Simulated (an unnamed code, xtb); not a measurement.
One start relaxed at several levels (xtb for GFN2-xTB, else the unnamed code in def2-TZVP; correlated levels with the program's default frozen cores; the unnamed code runs restricted): C4H4 (intended: SMILES C=C1C=C1), force-field geometry of the drawing.

```xyz
8

C     -0.0606     1.0769    -0.9693
C     -0.0053     0.0940    -0.0846
C     -0.5413    -0.6062     1.0301
C      0.6346    -1.0515     0.4619
H      0.7148     1.1767    -1.7166
H     -0.8812     1.7810    -0.9455
H     -1.3130    -0.7120     1.7801
H      1.4520    -1.7590     0.4440
```
Charge 0, spin multiplicity 1.

MP2 started from a stationary point reached with PBE0-D3(BJ)/def2-TZVP. Bonds are judged by distance (1.2 times the sum of covalent radii, 1.32 for bridging hydrogen, 1.5 where pieces are held stiffly; atoms across a flat four-ring of two O, N, S or halogen bridges, and doubly bridged s-block atoms, are not joined).

```
level        first stationary point  lowering from it (kcal/mol)  final structure  point group   C–C bonds (Å)   C–H bonds (Å)  lowest mode (cm⁻¹)  rough cost (core-s, shared machine)
-----------  ----------------------  ---------------------------  ---------------  -----------  --------------  --------------  ------------------  -----------------------------------
GFN2-xTB                    minimum                          0.0       same bonds          C2v  1.309 to 1.450  1.063 to 1.077                 336                                    -
PBE0-D3(BJ)                 minimum                          0.0       same bonds          C2v  1.313 to 1.432  1.078 to 1.082                 361                                  100
MP2                         minimum                          0.0       same bonds          C2v  1.325 to 1.442  1.077 to 1.081                 356       300 (from a pre-relaxed start)
```
